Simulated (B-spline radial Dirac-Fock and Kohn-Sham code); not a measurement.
**Scattering functions of Md⁴⁷⁺**

System: Md⁴⁷⁺ in the configuration 1s2 2s2 2p6 3s2 3p6 3d10 4s2 4p6 4d10 4f8.

Calculated with a radial atomic solver, using Dirac-Fock orbitals of the configuration average with a finite nucleus. f₀ is the Fourier transform of the spherical electron density, S the Waller-Hartree incoherent function, and s = sin θ/λ.

```csv
s (Å⁻¹),f₀,S
0,54.000,0.000
0.04,53.968,0.023
0.05,53.950,0.036
0.06,53.928,0.052
0.07,53.902,0.071
0.09,53.838,0.118
0.11,53.759,0.176
0.13,53.664,0.245
0.16,53.492,0.370
0.19,53.285,0.519
0.23,52.957,0.756
0.28,52.465,1.110
0.34,51.759,1.614
0.41,50.786,2.302
0.49,49.496,3.205
0.59,47.652,4.475
0.72,44.952,6.294
0.87,41.558,8.521
1.05,37.337,11.224
1.27,32.336,14.392
1.53,27.111,17.811
1.85,22.091,21.539
2.24,18.004,25.522
```

f₀ starts at the number of electrons, 54, and has fallen to half at s ≈ 1.54 Å⁻¹. The sum of ⟨r²⟩ over the electrons is 2.713 bohr².
